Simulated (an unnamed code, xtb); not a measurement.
PBE against PBE0 for CH4F2Si (SMILES C[SiH](F)F), multiplicity 1. Each level is taken at its own relaxed geometries (xtb for GFN2-xTB; the unnamed code for the rest; where no basis is named, def2-TZVP; correlated levels with the program's default frozen cores; DFT functionals carry a dispersion term only where D3 is named).

The structure compared is the lowest at PBE0 among those that both levels reach and that pass the checks made (modes over 15 cm⁻¹, clear bonding, no singlet with degenerate open orbitals and, where defined, T1 under 0.022 for singlets or 0.03 for open shells and <S²> within 0.1 of the pure value). Its geometry at PBE0:

```xyz
8

C     -0.9737     0.1526    -0.0789
Si     0.8463    -0.0830     0.0566
F      1.2158    -0.6077     1.5123
F      1.3240    -1.2009    -0.9695
H     -1.5011    -0.7829     0.1218
H     -1.3180     0.9019     0.6381
H     -1.2433     0.4907    -1.0824
H      1.6502     1.1293    -0.1981
```
Charge 0, spin multiplicity 1.

| quantity | GFN2-xTB | PBE | PBE0 | MP2 |
|---|---|---|---|---|
| mean C–H bond (Å) | 1.087 | (withheld) | 1.093 | 1.091 |
| mean C–Si bond (Å) | 1.882 | (withheld) | 1.840 | 1.842 |
| mean F–Si bond (Å) | 1.601 | (withheld) | 1.591 | 1.594 |
| mean Si–H bond (Å) | 1.443 | (withheld) | 1.477 | 1.469 |
| highest mode (cm⁻¹) | 3050 | (withheld) | 3144 | 3174 |
| harmonic zero-point energy (kcal/mol) | 31.47 | (withheld) | 32.27 | 32.71 |

Q: Estimate the withheld PBE values from the levels shown.

A: 
- mean C–H bond (Å), PBE: 1.100
- mean C–Si bond (Å), PBE: 1.852
- mean F–Si bond (Å), PBE: 1.610
- mean Si–H bond (Å), PBE: 1.487
- highest mode (cm⁻¹), PBE: 3064
- harmonic zero-point energy (kcal/mol), PBE: 31.29

PBE − PBE0: mean C–H bond (Å) +0.007; mean C–Si bond (Å) +0.012; mean F–Si bond (Å) +0.019; mean Si–H bond (Å) +0.010; highest mode (cm⁻¹) -81; harmonic zero-point energy (kcal/mol) -0.98.

The ab initio and DFT runs are restricted. MP2 started from a stationary point reached with PBE0/def2-TZVP. Only some starts were tried; other isomers or loose complexes may lie lower. Modes are matched by rank, not by symmetry. 

PBE0 is itself an approximate functional, so these are differences between two approximations. Differences are taken before rounding.
Bonds are judged by distance (1.2 times the sum of covalent radii, 1.32 for bridging hydrogen, 1.5 where pieces are held stiffly; atoms across a flat four-ring of two O, N, S or halogen bridges, and doubly bridged s-block atoms, are not joined).
